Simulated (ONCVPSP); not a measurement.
## Which change was made? (U, ONCV)

* Element: U
* Generator: ONCVPSP 4.0.1
* Type: optimised norm-conserving Vanderbilt (ONCV)
* Functional: PBE
* Relativity: scalar-relativistic
* Frozen core: [Xe] 4f14 5d10
* Valence charge: 14
* Reference configuration: 5f3 6s2 6p6 6d1 7s1.5 (charge +0.5)
* Partial waves: 6s+7s: rc 2.05 bohr, ncon 5, nbas 10, qcut 4.5 1/bohr, 2 projectors; 6p: rc 3.10 bohr, ncon 4, nbas 7, qcut 3.7 1/bohr, 2 projectors, debl 1.5 Ha; 6d: rc 4.00 bohr, ncon 3, nbas 7, qcut 3.8 1/bohr, 3 projectors, debl 2.8 Ha; 5f: rc 2.05 bohr, ncon 4, nbas 9, qcut 9.1 1/bohr, 2 projectors, debl 0.9 Ha
* Local potential: polynomial inside 1.95 bohr (lpopt 1, dvloc0 1 Ha)
* Core correction: polynomial model core, fcfact 0.55

Cutoffs, loose and tight: the cutoffs (Ha) at which the residual kinetic energy of the hardest occupied pseudo-wave falls to 1 and 0.1 mHa per electron. They do not see the model core or the augmentation charge, which bear on the density cutoff. Test errors are all-electron minus pseudo excitation energies from the reference, over the configurations 5f3 6s2 6p6 6d1 7s2; 5f3 6s2 6p6 6d1 7s1; 5f3 6s2 6p6 6d1 7s0; 5f4 6s2 6p6 6d0 7s2; variants that change the core or the reference have their own tests. The largest error is taken over the tests solved by every variant that gives reliable tests at all, those not shown here included: 5f3 6s2 6p6 6d1 7s0; 5f3 6s2 6p6 6d1 7s1; 5f3 6s2 6p6 6d1 7s2.

The base gives: outcome: generated; cutoff, loose: 30 Ha; cutoff, tight: 64 Ha; bound ghosts: none; GHOST(+) flags above zero: s; largest test error (meV): -11.

Task: After one change the result is: outcome: generated; cutoff, loose: 32 Ha; cutoff, tight: 64 Ha; bound ghosts: none; GHOST(+) flags above zero: s; largest test error (meV): -11. Which change was it?
A. f: rc 1.46; local potential polynomial inside 1.46 bohr (lpopt 1, dvloc0 1 Ha)
B. f: rc 2.28
C. f: rc 1.92; local potential polynomial inside 1.92 bohr (lpopt 1, dvloc0 1 Ha)
D. f: rc 2.68

Result: C. The others give: f: rc 1.46; local potential polynomial inside 1.46 bohr (lpopt 1, dvloc0 1 Ha) → outcome: generated; cutoff, loose: 40 Ha; cutoff, tight: 111 Ha; bound ghosts: none; GHOST(+) flags above zero: s, d; largest test error (meV): -9.9 | f: rc 2.68 → outcome: generated; cutoff, loose: 23 Ha; cutoff, tight: 64 Ha; bound ghosts: none; GHOST(+) flags above zero: s; largest test error (meV): -11 | f: rc 2.28 → outcome: generated; cutoff, loose: 28 Ha; cutoff, tight: 64 Ha; bound ghosts: none; GHOST(+) flags above zero: s; largest test error (meV): -11.

Time and hardware: 5 timed runs behind this needed 9.4 to 9.7 s of wall time each (median 9.5 s), on one thread (processor not recorded).
